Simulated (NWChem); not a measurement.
```tsv
	SMILES	formula	geometry optimised at
A	C=C(F)[SiH2]F	C2H4F2Si	PBE-D3(BJ)/def2-SVP
B	C=C(Cl)CC	C4H7Cl	B3LYP/6-31G* (spherical d)
C	O[Si][SiH3]	Si2H4O, singlet	PBE-D3(BJ)/def2-SVP
D	CO[Si][SiH3]	CH6OSi2, singlet	PBE0/def2-SVP
```

Task: Rank by dipole moment, lowest first, as NWChem gives it at LC-BLYP (range parameter 0.33 per bohr)/def2-SVP. Flexible species stand in one conformer each, which need not be the lowest.

Result: A (0.09 D), C (0.90 D), B (1.51 D), D (1.96 D)
